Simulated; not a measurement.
Removal energies from the livermorium ion Lv6+, [Rn] 5f14 6d10, by Delta-SCF beside the eigenvalue of the level emptied. All-electron calculation, scalar-relativistic Kohn-Sham, PBE, spin-polarised, spherical densities, finite nucleus; Fermi nuclear charge, rms radius of each element as measured or else 0.836 A^(1/3) + 0.57 fm. Program: a radial shooting solver on a logarithmic mesh with Libxc functionals. Open shells are filled with parallel spins first.

removed from,final configuration,Delta-SCF (eV),-eigenvalue (eV)
6d,[Rn] 5f14 6d9,97.750,90.063
6p,[Hg] 5f14 6p5 6d10,168.69,159.69
5f,[Rn] 5f13 6d10,204.63,191.87
6s,[Xe] 4f14 5d10 5f14 6s1 6p6 6d10,266.93,256.68

Time and hardware: 5 timed runs behind this took 0.29 to 0.33 s of wall time each (median 0.31 s), on one thread (processor not recorded).
